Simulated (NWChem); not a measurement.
```json
[
 {"": "A", "SMILES": "CO[Si](C)(OC)OC", "formula": "C4H12O3Si", "geometry optimised at": "B3LYP/6-31G* (spherical d)"},
 {"": "B", "SMILES": "CN[SiH2][SiH3]", "formula": "CH9NSi2", "geometry optimised at": "PBE-D3(BJ)/def2-SVP"},
 {"": "C", "SMILES": "O[Si@@H]1CO[SiH2]1", "formula": "CH6O2Si2", "geometry optimised at": "PBE0/def2-SVP"},
 {"": "D", "SMILES": "F[C@@H]1C[C@H]1Br", "formula": "C3H4BrF", "geometry optimised at": "B3LYP/6-31G* (spherical d)"}
]
```

Q: Rank by solvation free energy in water, lowest first, as NWChem gives it at M05-2X/6-31G* with SMD on gas-phase geometries. Flexible species stand in one conformer each, which need not be the lowest.

A: C (-6.5 kcal/mol), A (-3.2 kcal/mol), D (-2.4 kcal/mol), B (1.4 kcal/mol)
